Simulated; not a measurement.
`CBCN` + `BS[SiH3]` → `BS[SiH2]BC` + CH₃NH₂  (formal exchange of groups at a B–C bond)

Isolated molecules relaxed with PBE0-D4/def2-TZVP; ΔE leaves out vibrations. CCSD(T)/CBS adds triple-zeta CCSD(T) − MP2 to the extrapolated MP2 energy (def2 sets, frozen cores). Functionals use def2-TZVPP. Each species was taken in one conformer, which may not be the lowest.

`CBCN`:

```xyz
12

C     1.044    1.305   -0.858
B     0.015    0.156   -0.646
C    -0.279   -0.434    0.763
N    -1.452   -1.281    0.879
H     1.619    1.583    0.029
H     0.479    2.192   -1.179
H     1.731    1.097   -1.684
H    -0.546   -0.308   -1.606
H     0.682   -0.942    1.009
H    -0.333    0.383    1.495
H    -1.431   -1.850    1.714
H    -1.530   -1.900    0.084
```

`BS[SiH3]`:

Cartesian coordinates in Å:
```
B 1.483 -0.438 0.723
S 0.926 0.998 -0.158
Si -1.103 0.399 -0.573
H 0.758 -1.368 0.918
H 2.610 -0.430 1.109
H -1.829 0.164 0.698
H -1.107 -0.835 -1.394
H -1.738 1.510 -1.323
```

`BS[SiH2]BC`:

Cartesian coordinates in Å:
```
B 1.772 -0.936 1.335
S 2.172 0.637 0.623
Si 0.893 0.633 -1.143
B -0.899 0.938 -0.289
C -1.916 -0.188 0.024
H 2.324 -1.218 2.354
H 0.995 -1.680 0.817
H 1.390 1.745 -1.997
H 1.094 -0.653 -1.863
H -1.156 2.068 0.024
H -2.511 -0.023 0.925
H -2.631 -0.116 -0.816
H -1.528 -1.207 0.008
```

CH₃NH₂:

Cartesian coordinates in Å:
```
C -0.226 0.501 0.145
N 0.615 -0.665 -0.069
H -1.238 0.435 -0.281
H 0.259 1.381 -0.284
H -0.327 0.683 1.217
H 0.730 -0.845 -1.058
H 0.188 -1.491 0.330
```

```tsv
level	ΔE (kJ/mol)
r2SCAN-D4	17.4
B2PLYP	21.6
HF/def2-QZVPP	29.4
CCSD/CBS(def2)	20.0
```

Problem. What does CCSD(T)/CBS give? (An estimate is asked.)

Solution. The program gave: +17.9 kJ/mol. The listed levels differ from it by -0.5, 3.7, 11.5, 2.1 kJ/mol.

Largest T1 diagnostic among the species: 0.014.

The D4 term adds −5.1 kJ/mol with B3LYP and −3.2 kJ/mol with PBE0; it sums over pairs of atoms, weighted by their polarisabilities, and B3LYP, whose exchange is more repulsive, gets the larger term. From PBE to PBE0 (25 % exact exchange), in def2-TZVPP and without D4, ΔE moves by +3.3 kJ/mol. In def2-TZVPP, CCSD(T) changes the Hartree–Fock value by −10.6 kJ/mol (the triples alone add −2.0 kJ/mol) and MP2 changes it by −7.5 kJ/mol.

B3LYP here is the variant with VWN-RPA as its local correlation; programs differ in this.

CCSD(T)/CBS has its own doubt, a few kJ/mol and more with outer-core shells, so smaller differences from it don't rank the levels.

Wall-clock times of runs on species here (7 to 13 atoms): PBE0-D4/def2-TZVPP single point (4 runs), 1.1 to 6.5 s each on 2 to 4 threads; r2SCAN-D4/def2-TZVPP single point (4 runs), 2.1 to 10 s each on 2 to 4 threads; MP2/def2-QZVPP single point (4 runs), 4.9 to 50 s each on 2 to 4 threads; PBE0-D4/def2-TZVP relaxation (4 runs), 4.4 s to 2 min each on 2 to 4 threads; PBE0-D4/def2-TZVP vibrational analysis (3 runs), 25 s to 3.1 min each on 2 threads; CCSD(T)/def2-TZVPP single point (4 runs), 7 s to 8.6 min each on 2 to 4 threads. They ran on Arm Neoverse N1 or Arm Neoverse V1 (where recorded). Some hosts were shared, and the program was a development build.
